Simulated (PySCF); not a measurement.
Predicted microwave data (PySCF, PBE0-D3(BJ)/def2-SVP geometry optimisation, gas phase) for one isomer of C5H10Si:

| Property | Result |
| --- | --- |
| Rotational constants | A = 3605, B = 2072, C = 1485 MHz |
| Dipole components | \|μa\| = 0.30 D, \|μb\| = 0.09 D, \|μc\| = 0.41 D |
| Inertial defect | -43.68 u·Å² |
| κ | -0.45 |

Question: Which candidate fits, each taken in the one conformer that was computed?
A. `[CH2:1]=[CH:2][SiH2:3][C:4](=[CH2:5])[CH3:6]` with C1–C2–Si3–C4 -115°, C2–Si3–C4–C5 -120°
B. `[CH2:1]=[CH:2][CH:3]1[CH2:4][SiH2:5][CH2:6]1` with C1–C2–C3–C4 125°, C2–C3–C4–Si5 98°, C3–C4–Si5–C6 16°, C4–Si5–C6–C3 -16°, C2–C3–C6–Si5 -98°
C. Si(CCH)Me3 (`C#C[Si](C)(C)C`)
D. `[CH2:1]1[CH2:2][CH:3]1[SiH:4]1[CH2:5][CH2:6]1` with C2–C3–Si4–C5 180°
E. `[CH2:1]=[CH:2][C:3](=[CH2:4])[CH2:5][SiH3:6]` with C1–C2–C3–C4 -179°, C2–C3–C5–Si6 82°

Answer: E. It is C=CC(=C)C[SiH3], an asymmetric top, point group C1. The candidates at the same level (rigid rotor, commonest isotopes):

| SMILES | A (MHz) | B (MHz) | C (MHz) | μa (D) | μb (D) | μc (D) | Δ (u·Å²) | point group | rotor |
| --- | --- | --- | --- | --- | --- | --- | --- | --- | --- |
| C=CC1C[SiH2]C1 | 6369 | 1759 | 1663 | 0.01 | 0.00 | 0.45 | -62.88 | Cs | near-prolate asymmetric top |
| C1CC1[SiH]1CC1 | 7985 | 1568 | 1486 | 0.87 | 0.01 | 0.39 | -45.37 | near Cs | near-prolate asymmetric top |
| C=CC(=C)C[SiH3] | 3605 | 2072 | 1485 | 0.30 | 0.09 | 0.41 | -43.68 | C1 | asymmetric top |
| C=C[SiH2]C(=C)C | 5021 | 1640 | 1393 | 0.10 | 0.77 | 0.36 | -46.07 | C1 | asymmetric top |
| C#C[Si](C)(C)C | 3121 | 1940 | 1938 | 0.45 | 0.01 | 0.01 | -161.72 | near C3v | – |

`C#C[Si](C)(C)C` has C 31 % too high; `C1CC1[SiH]1CC1` has A 122 % too high; `C=C[SiH2]C(=C)C` has A 39 % too high; `C=CC1C[SiH2]C1` has A 77 % too high. No structure here is proved a minimum.

Cost: 5 timed runs behind this (PBE0-D3(BJ)/def2-SVP geometry optimisation; inputs of 16 atoms) took 43 s to 2.1 min of wall time each (median 45 s), on one thread of Intel Xeon at 2.5 GHz (where recorded). Some hosts were shared with other jobs, which can slow a run.
